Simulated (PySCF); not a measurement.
One of the candidates below gave these computed data.

All candidates are C3H13FSi3.

- 13C NMR: chemical shifts (computed TMS as zero) by class: 78.1 (1 C), 12.8 (1 C), 6.1 (1 C) ppm [GIAO PBE0/pcSseg-1]
- 1H NMR: chemical shifts (computed TMS as zero) by class: 5.16 (1 H), 4.96 (1 H), 4.69 (1 H), 3.60 (3 H), 3.44 (1 H), 3.29 (1 H), 1.02 (3 H), 0.72 (1 H), 0.69 (1 H) ppm [GIAO PBE0/pcSseg-1]
- Dipole: 2.20 D [PBE0/pcSseg-1]
- Rotational structure: rotational constants A, B, C: 1.351, 1.005, 0.779 GHz [GFN2-xTB]
- NMR, other nuclei: isotropic shieldings of nuclei other than C and H, by class: 470 (1 F), 382 (1 Si), 466 (1 Si), 484 (1 Si) ppm [GIAO PBE0/pcSseg-1]

Gas-phase values; electronic properties from PySCF, density fitting. Levels stand in brackets. Geometry: GFN2-xTB, one conformer, isolated molecule. NMR values are class means; diastereotopic atoms form classes of their own.

Task: Which candidate is it?
A. `C[Si@@H](C[SiH3])C[SiH2]F`
B. `CC[Si@@H](CF)[SiH2][SiH3]`
C. `CCC[SiH2][SiH2][SiH2]F`
D. `C[C@H]([SiH2]F)[SiH2]C[SiH3]`
E. `FCC[Si@H]([SiH3])C[SiH3]`

Result: B. It is `CC[Si@@H](CF)[SiH2][SiH3]`. Numbering: `[CH3:1][CH2:2][Si@@H:3]([CH2:4][F:5])[SiH2:6][SiH3:7]`. Its formula, C3H13FSi3, gives 0 degrees of unsaturation, so no ring and no π bond. 3 carbons fall into 3 classes; from least to most shielded: sp3 C–F carbon [C4] (78.1 ppm), methyl carbon [C1] (12.8 ppm), sp3 carbon bound to silicon [C2] (6.1 ppm). Hydrogen classes from least to most shielded: 1 H on an sp3 C–F carbon, C4 (5.16 ppm), 1 H on an sp3 C–F carbon, C4 (4.96 ppm), 1 H on an SiH silicon, Si3 (4.69 ppm), 3 H on an SiH3 silicon, Si7 (3.60 ppm), 1 H on an SiH2 silicon, Si6 (3.44 ppm), 1 H on an SiH2 silicon, Si6 (3.29 ppm), 3 H on a methyl carbon, C1 (1.02 ppm, a mean of values up to 0.6 ppm apart in this geometry), 1 H on an sp3 carbon bound to silicon, C2 (0.72 ppm), 1 H on an sp3 carbon bound to silicon, C2 (0.69 ppm). The other shieldings belong to: 470 ppm, alkyl fluorine [F5]; 382 ppm, SiH silicon [Si3]; 466 ppm, SiH3 silicon [Si7]; 484 ppm, SiH2 silicon [Si6]. The optimised geometry has point group C1 and is an asymmetric top.

The others, at the same levels:
- `C[C@H]([SiH2]F)[SiH2]C[SiH3]` fails: its computed 13C shifts are 7.9 (1 C), 7.2 (1 C), -14.3 (1 C) ppm, 1H shifts are 5.26 (1 H), 4.98 (1 H), 4.46 (1 H), 4.11 (1 H), 4.02 (3 H), 1.04 (3 H), 0.61 (1 H), 0.10 (1 H), -0.39 (1 H) ppm and rotational constant A is 2.906 GHz (against 1.351 GHz).
- `FCC[Si@H]([SiH3])C[SiH3]` fails: its computed 13C shifts are 84.2 (1 C), 22.2 (1 C), -11.2 (1 C) ppm, 1H shifts are 5.19 (1 H), 4.75 (1 H), 4.33 (1 H), 3.99 (3 H), 3.44 (3 H), 1.48 (1 H), 0.84 (1 H), 0.05 (1 H), -0.16 (1 H) ppm and rotational constant A is 1.741 GHz (against 1.351 GHz).
- `C[Si@@H](C[SiH3])C[SiH2]F` fails: its computed 13C shifts are 3.0 (1 C), -1.3 (1 C), -8.1 (1 C) ppm, 1H shifts are 5.26 (1 H), 5.21 (1 H), 4.71 (1 H), 3.95 (3 H), 0.53 (1 H), 0.41 (1 H), 0.19 (3 H), -0.23 (1 H), -0.53 (1 H) ppm and rotational constant A is 1.741 GHz (against 1.351 GHz).
- `CCC[SiH2][SiH2][SiH2]F` fails: its computed 13C shifts are 23.6 (1 C), 17.8 (1 C), 14.3 (1 C) ppm, 1H shifts are 5.81 (2 H), 4.20 (2 H), 3.29 (2 H), 1.69 (2 H), 1.09 (2 H), 0.99 (3 H) ppm and rotational constant A is 1.679 GHz (against 1.351 GHz).

Each candidate is one conformer, not necessarily the lowest. Dipoles, sizes and rotational constants follow the conformer. The torsions of the flexible species, by atom-mapped SMILES:
- `[CH3:1][CH2:2][Si@@H:3]([CH2:4][F:5])[SiH2:6][SiH3:7]`: C1–C2–Si3–C4 -74°, C2–Si3–C4–F5 163°, C2–Si3–Si6–Si7 -75°
- `[CH3:1][C@H:2]([SiH2:3][F:4])[SiH2:5][CH2:6][SiH3:7]`: C1–C2–Si3–F4 178°, C1–C2–Si5–C6 -57°, C2–Si5–C6–Si7 179°
- `[F:1][CH2:2][CH2:3][Si@H:4]([SiH3:5])[CH2:6][SiH3:7]`: F1–C2–C3–Si4 -55°, C2–C3–Si4–Si5 65°, C3–Si4–C6–Si7 -170°
- `[CH3:1][Si@@H:2]([CH2:3][SiH3:4])[CH2:5][SiH2:6][F:7]`: C1–Si2–C3–Si4 61°, C1–Si2–C5–Si6 -174°, Si2–C5–Si6–F7 -174°
- `[CH3:1][CH2:2][CH2:3][SiH2:4][SiH2:5][SiH2:6][F:7]`: C1–C2–C3–Si4 -60°, C2–C3–Si4–Si5 -47°, C3–Si4–Si5–Si6 -38°, Si4–Si5–Si6–F7 65°

Time and hardware: 5 timed runs behind this (PBE0/pcSseg-1 NMR shielding; inputs of 20 atoms) took 28 to 76 s of wall time each (median 70 s), on one thread of various AMD EPYC and Arm Neoverse processors. The hosts were shared with other jobs, which can slow a run.
